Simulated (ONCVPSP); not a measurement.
**radium (Ra): excitation energies, all-electron against ONCV**

ONCVPSP 4.0.1 input, shortened (lines: element, Z, core and valence counts, functional; n l f; lmax; l rc ep ncon nbas qcut; lloc lpopt rc5 dvloc0; l nproj debl; icmod fcfact rcfact), LDA (Perdew-Wang 92), fully relativistic:

```
  Ra 88.00   13    4  -001012      upf
    1    0    2.00
    2    0    2.00
    2    1    6.00
    3    0    2.00
    3    1    6.00
    3    2   10.00
    4    0    2.00
    4    1    6.00
    4    2   10.00
    4    3   14.00
    5    0    2.00
    5    1    6.00
    5    2   10.00
    6    0    2.00
    6    1    6.00
    6    2    1.00
    7    0    1.00
    2
    0    2.95    0.00    4    7    3.10
    1    3.15    0.00    4    8    4.30
    2    3.95    0.00    5    8    2.60
    4    5    2.95    0.00
    0    2    1.20
    1    3    3.40
    2    2    1.60
    0    0.00    0.00
```

Open shells are filled in proportion to 2j + 1.

Energies are relative to the spin-unpolarised reference configuration 6s2 6p6 6d1 7s1; without spin polarisation the order of configurations can differ from experiment. Not all tests gave a result: 1 of 4 tests not solved or not reliable.

| valence configuration | charge | ΔE all-electron (eV) | error AE − PS (meV) |
| --- | --- | --- | --- |
| 6s2 6p6 6d0 7s2 | 0 | -2.006 | -3.2 |
| 6s2 6p6 6d0 7s1 | +1 | 3.629 | -0.6 |
| 6s2 6p6 6d1 7s0 | +1 | 5.312 | -1.5 |

The ONCVPSP run behind this needed 11 s on one thread (processor not recorded).
